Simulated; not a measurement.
`BCBN` + `C#CC` → `BCC#C` + `CBN`  (formal exchange of groups at a B–C bond)

Gas-phase electronic energies from the program, PBE0-D4/def2-TZVP geometries. CBS: MP2 limit from def2 TZ/QZ plus the TZ coupled-cluster correction, frozen cores. This one scheme is used for every species. DFT in def2-TZVPP. B3LYP here is the variant with VWN-RPA as its local correlation; programs differ in this. One conformer a species, not always the lowest.

```
             level  ΔE (kJ/mol)  difference from CCSD(T)/CBS
       LDA (SPW92)         20.2                          4.2
           BLYP-D4         17.1                          1.1
            B97M-V         17.7                          1.7
        r2SCANh-D4         18.2                          2.2
          BHLYP-D4         13.6                         -2.4
           ωB97X-V         15.4                         -0.6
          PBE-QIDH         16.7                          0.7
               PBE         18.6                          2.6
              PBE0         16.8                          0.8
             B3LYP         14.5                         -1.5
         CAM-B3LYP         13.9                         -2.1
     CCSD/def2-SVP         18.9                          2.9
     HF/def2-TZVPP          8.7                         -7.3
   CCSD/def2-TZVPP         15.3                         -0.7
CCSD(T)/def2-TZVPP         16.9                          0.9
    MP2/def2-QZVPP         16.9                          0.9
       CCSD(T)/CBS         16.0                            0
```

**Question.** What do rigid-rotor, harmonic-oscillator terms from PBE0-D4/def2-TZVP frequencies (298.15 K, 1 bar) make of the CCSD(T)/CBS value? (Best estimate.)

**Answer.** The program gave: ΔZPE = -3.7 kJ/mol, ΔH = +12.9 kJ/mol, ΔS = 13 J/(mol·K), ΔG = +9.0 kJ/mol. Modes under 50 cm⁻¹ make the entropy rough.

Largest T1 diagnostic among the species: 0.012.

At CCSD(T), def2-SVP lies +4.5 kJ/mol from the extrapolated value and def2-TZVPP +0.9 kJ/mol. In def2-TZVPP, CCSD(T) changes the Hartree–Fock value by +8.2 kJ/mol (the triples alone add +1.6 kJ/mol) and MP2 changes it by +8.7 kJ/mol. Leaving LDA and LC-ωPBE aside and taking each functional with its dispersion term where it has one, the values, not all of them listed here, spread over 6.0 kJ/mol, from BHLYP-D4 to revPBE-D4.

CCSD(T)/CBS has its own doubt, a few kJ/mol and more with outer-core shells, so smaller differences from it don't rank the levels.

Wall-clock times of runs on species here (7 to 11 atoms): LC-wPBE/def2-TZVPP single point (3 runs), 0.75 to 3 s each on 2 to 4 threads; CCSD(T)/def2-SVP single point (4 runs), 0.45 to 3.8 s each on 2 to 4 threads; PBE-D4/def2-TZVPP single point (4 runs), 0.7 to 3.1 s each on 2 to 4 threads; wB97X-V/def2-TZVPP single point (4 runs), 2.1 to 9.5 s each on 2 to 4 threads; MP2/def2-QZVPP single point (3 runs), 10 to 25 s each on 2 threads; PBE0-D4/def2-TZVP vibrational analysis (4 runs), 21 s to 2.4 min each on 2 to 4 threads. They ran on Arm Neoverse V1 or Intel Xeon Platinum 8581C (where recorded). Some hosts were shared with other jobs. The program was a development build.
